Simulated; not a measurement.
All-electron atom: Ge3+ in [Ar] 3d10 4s1.

All-electron calculation, scalar-relativistic Kohn-Sham, BLYP, spin-polarised, spherical densities, finite nucleus; open shells are filled with parallel spins first; Fermi nuclear charge, rms radius 4.0742 fm. Program: a radial shooting solver on a logarithmic mesh with Libxc functionals.

Energy parts (hartree):
| part | energy |
|---|---|
| total | -2097.11181 |
| kinetic | 2135.23447 |
| electron-nucleus | -5017.70452 |
| Hartree | 864.44182 |
| exchange-correlation | -79.08358 |

Orbitals (lengths in bohr, moments of r in powers of bohr):
orbital,occ.,eigenvalue (hartree),<r>
1s up,1,-404.1897,0.04700
1s down,1,-404.1866,0.04700
2s up,1,-51.67235,0.2100
2s down,1,-51.67076,0.2100
2p up,3,-45.32386,0.1837
2p down,3,-45.32202,0.1837
3s up,1,-7.43190,0.6243
3s down,1,-7.42766,0.6239
3p up,3,-5.49256,0.6468
3p down,3,-5.48749,0.6461
3d up,5,-2.31900,0.7277
3d down,5,-2.30996,0.7233
4s up,1,-1.51725,1.842
4s down,0,-1.47200,1.852
4p up,0,-1.13278,2.129
4p down,0,-1.09160,2.156
4d up,0,-0.63019,3.029

The highest occupied level is 4s up at -41.287 eV. For comparison, the ionisation energy in NIST's Atomic Spectra Database is 45.716 eV (measured). In exact Kohn-Sham theory the highest level is minus the ionisation energy, but local and semilocal functionals leave it too shallow, through self-interaction and a potential that decays too fast; potentials with the right tail come closer.

Run time: the calculation behind this took 0.2 s of wall time on one thread (processor not recorded).
